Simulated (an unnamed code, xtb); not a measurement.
Ranking isomers of CBF2O

4 gas-phase structures of CBF2O, found in a search over its isomers (lower ones may exist). Each was relaxed with GFN2-xTB:

A. `F[B-]1(F)[C]=[O+]1`, a doublet
B. `O=[C]B(F)F`, a doublet
C. a doublet given by its coordinates
D. `O=B[C](F)F`, a doublet

C (Å):

```yaml
atoms:
  - { symbol: C, position_ang: [1.2667, -1.0924, 0.1116] }
  - { symbol: B, position_ang: [-0.6798, 0.4452, 0.6133] }
  - { symbol: F, position_ang: [-1.1262, 1.2856, -0.3121] }
  - { symbol: F, position_ang: [-1.2663, 0.4223, 1.8034] }
  - { symbol: O, position_ang: [0.3401, -0.3608, 0.3511] }
```

Close contacts (Å): C1–O5 1.20, B2–F3 1.33, B2–F4 1.33, B2–O5 1.33.

Which do you expect lowest at r2SCAN-D4/def2-SVP, and how would the others follow?

Calculated order at r2SCAN-D4/def2-SVP: B (0.0), A (27.1), C (38.9), D (54.3) kcal/mol.

Energies above the lowest of each column, in kcal/mol; the last columns are at B3LYP/6-31G* geometries and were run for some of them only (a dash: not run or not comparable):

| structure | GFN2-xTB | HF/STO-3G | r2SCAN-D4/def2-SVP | B3LYP/6-31G* | CCSD(T)/def2-SVP + ΔMP2/def2-TZVPP |
| --- | --- | --- | --- | --- | --- |
| B | 0.0 | 0.0 | 0.0 | 0.0 | 0.0 |
| A | 33.4 | 21.3 | 27.1 | relaxes to B | – |
| C | 26.0 | 10.8 | 38.9 | 34.9 | 34.7 |
| D | 22.9 | 26.5 | 54.3 | – | – |

Every level run on B puts it lowest or level with the lowest. Some further structures that were screened fall inside this span and aren't listed. Flexible structures stand in one conformer each, not always the lowest. Frequencies (B3LYP/6-31G*) were run for B, C alone. Open shells are spin-unrestricted. ΔMP2 is the change of the MP2 energy from the smaller to the larger basis.

Over these structures GFN2-xTB departs from r2SCAN-D4/def2-SVP by 12.6 kcal/mol on average once a common shift is removed. The r2SCAN-D4/def2-SVP energy: about 2.5 s on a shared host (unnamed code, xtb 6.7.1 (Pople sets with spherical d functions)).

Hardware used for the timed run behind this: one thread of Arm Neoverse V1. The machine was shared with other jobs. The unnamed code was a development build.
